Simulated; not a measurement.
Gas-phase electronic energies from the program, PBE0-D4/def2-TZVP geometries. CBS: MP2 limit from def2 TZ/QZ plus the TZ coupled-cluster correction, frozen cores. This one scheme is used for every species, atoms too. DFT in def2-TZVPP. Open shells (•) are unrestricted, without spin–orbit coupling. Spin–orbit coupling would lower the free atoms: a little for Al, C, O; strongly for I. Elements past krypton have def2 core potentials. Bonds to I are less sure, by a few kJ/mol each and by 10 to 20 or more in all where they break to atoms, as the def2 sets lack core-valence functions. One conformer a species, not always the lowest.

Consider the atomization: `CC[O][AlH][I]` → Al• + 2 C• + 6 H• + I• + O•.

`CC[O][AlH][I]`:

Cartesian coordinates in Å:
```
C -0.011 1.588 0.284
C 0.645 0.416 -0.409
O -0.308 -0.547 -0.785
Al -0.790 -2.046 -0.216
I 0.389 -2.989 1.744
H 0.731 2.354 0.525
H -0.774 2.034 -0.357
H -0.487 1.270 1.216
H 1.406 -0.028 0.246
H 1.156 0.756 -1.317
H -1.957 -2.808 -0.931
```

| level | ΔE (kJ/mol) |
| --- | --- |
| r2SCAN | 3977.5 |
| CCSD(T)/def2-TZVPP | 3880.5 |
| HF/CBS(def2) | 2960.6 |
| CCSD/CBS(def2) | 3930.8 |

Question: What does CCSD(T)/CBS give? (Best estimate.)

Answer: The calculation gave: +3985.4 kJ/mol. The listed levels differ from it by -7.9, -104.9, -1024.8, -54.6 kJ/mol.

Largest T1 diagnostic among the species: 0.018.

The D4 term adds +37.0 kJ/mol with B3LYP and +19.9 kJ/mol with PBE0; it sums over pairs of atoms, weighted by their polarisabilities, and B3LYP, whose exchange is more repulsive, gets the larger term. In def2-TZVPP, CCSD(T) changes the Hartree–Fock value by +925.6 kJ/mol (the triples alone add +54.6 kJ/mol) and MP2 changes it by +995.9 kJ/mol; breaking electron pairs costs correlation energy, which Hartree–Fock lacks.

B3LYP here is the variant with VWN-RPA as its local correlation; programs differ in this.

For atomizations the MP2-based limit and the directly extrapolated one differ by several kJ/mol either way, and by 10 to 25 for some Ge, Se and Sn compounds, so smaller differences from it don't rank the levels.

Wall times of runs on species here (11 atoms): PBE0-D4/def2-TZVPP single point, 4.5 s; PBE0-D4/def2-TZVP relaxation, 98 s; CCSD(T)/def2-TZVPP single point, 7.2 min. They ran on 4 threads of Arm Neoverse V1. The hosts were shared with other jobs. The program was a development build.
